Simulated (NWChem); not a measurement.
System: Al2F6; SMILES of its parts [F][Al]([F])[F].[F][Al]([F])[F]

```xyz
8

Al     0.0000     1.3787     0.0000
Al     0.0000    -1.3787     0.0000
F      0.0000     0.0000     1.1807
F      1.4429     2.1596     0.0000
F     -1.4429     2.1596     0.0000
F      0.0000     0.0000    -1.1807
F      1.4429    -2.1596     0.0000
F     -1.4429    -2.1596     0.0000
```
Atoms are numbered in this order, from 1.

Results from NWChem. Pople sets run with spherical d functions. The geometry was optimised at B3LYP/6-31G* (spherical d).

### Question
Taking TPSS/6-311++G** as the yardstick, which of these has the fewest basis functions while keeping “highest occupied level (eV)” within 0.05 eV of it: TPSS/6-31+G*; TPSS/STO-3G; TPSS/3-21G; TPSS/6-311G**; TPSS/6-31G*?

### Answer
none of them.
```
level            basis functions  highest occupied level (eV)
---------------  ---------------  ---------------------------
TPSS/STO-3G                   48                        -2.31
TPSS/3-21G                    80                        -8.95
TPSS/6-31G*                  120                        -9.52
TPSS/6-31+G*                 152                       -10.10
TPSS/6-311G**                160                        -9.90
TPSS/6-311++G**              192                       -10.19
```

The yardstick is one finite set, not the basis-set limit.
